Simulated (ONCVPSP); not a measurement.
# Logarithmic derivatives: francium (Fr), ONCV

francium (Fr), optimised norm-conserving Vanderbilt (ONCV), made with ONCVPSP 4.0.1 (PBEsol, scalar-relativistic). Core [Xe] 4f14 5d10, reference 6s2 6p6 (charge +1). Waves: 6s: rc 2.80 bohr, ncon 4, nbas 8, qcut 5.2 1/bohr, 1 projector; 6p: rc 2.50 bohr, ncon 4, nbas 8, qcut 3.6 1/bohr, 3 projectors, debl 2 Ha; d scattering state at 0.14 Ha: rc 2.30 bohr, ncon 3, nbas 7, qcut 4.1 1/bohr, 2 projectors, debl 1.1 Ha. Local part: polynomial inside 2.25 bohr (lpopt 5, dvloc0 0 Ha). Core correction: Teter function, fcfact 5.25, rcfact 1.75.

In the d channel the program set the typed energies aside and used 0.050, 1.150 Ha.

The phase is arctan(r·R′/R) of the radial function R(r), unwrapped; energies in Ha, scanned from -3 to 5 Ha. A pole is an energy at which the radial function vanishes at the test radius. The pseudo phase is shifted by a multiple of π to meet the all-electron one at the reference energy, and phase errors are pseudo minus all-electron; the curves can meet again beyond the range given. Levels narrower than the energy grid can be missing from the lists of poles.

Problem. For each channel, where are the poles, and over which energies does the pseudopotential scatter like the atom?

Solution.

```
channel  radius (bohr)  reference energy (Ha)  poles, all-electron      poles, pseudo  unbroken range about the reference energy with phases within 0.05 rad  phase error 1 Ha above the reference energy (rad)
      s           2.85                  -1.24          -1.09, 2.22  -1.09, 0.73, 2.73                                                             below -0.4                                             -0.095
      p           2.54                  -0.64           0.07, 4.71         0.07, 4.71                                                        the whole range                                             -0.000
      d           2.34                   0.05          -2.27, 2.10         2.06, 4.65                                                            -1.9 to 2.7                                             +0.000
```

Phases in the s channel:

```
E (Ha)  all-electron   pseudo
 -2.98         1.364    1.364
 -2.76         1.348    1.348
 -2.54         1.328    1.328
 -2.32         1.300    1.300
 -2.10         1.260    1.258
 -1.88         1.188    1.186
 -1.66         1.015    1.011
 -1.44         0.054    0.043
 -1.22        -1.392   -1.392
 -1.00        -1.639   -1.641
 -0.78        -1.752   -1.759
 -0.56        -1.848   -1.868
 -0.34        -1.969   -2.025
 -0.12        -2.172   -2.376
  0.10        -2.614   -3.390
  0.32        -3.456   -4.249
  0.54        -4.068   -4.553
  0.76        -4.333   -4.742
  0.98        -4.465   -5.016
  1.20        -4.544   -6.343
  1.42        -4.598   -7.422
  1.64        -4.637   -7.625
  1.86        -4.669   -7.710
  2.08        -4.696   -7.762
  2.30        -4.721   -7.799
  2.52        -4.745   -7.829
  2.74        -4.769   -7.855
  2.96        -4.796   -7.880
  3.18        -4.828   -7.906
  3.40        -4.869   -7.935
  3.62        -4.930   -7.971
  3.84        -5.032   -8.023
  4.06        -5.251   -8.107
  4.28        -5.905   -8.288
  4.50        -6.995   -8.888
  4.72        -7.419  -10.175
  4.94        -7.577  -10.615
```

Timing: the ONCVPSP run behind this took 4.1 s of wall time on one thread (processor not recorded).
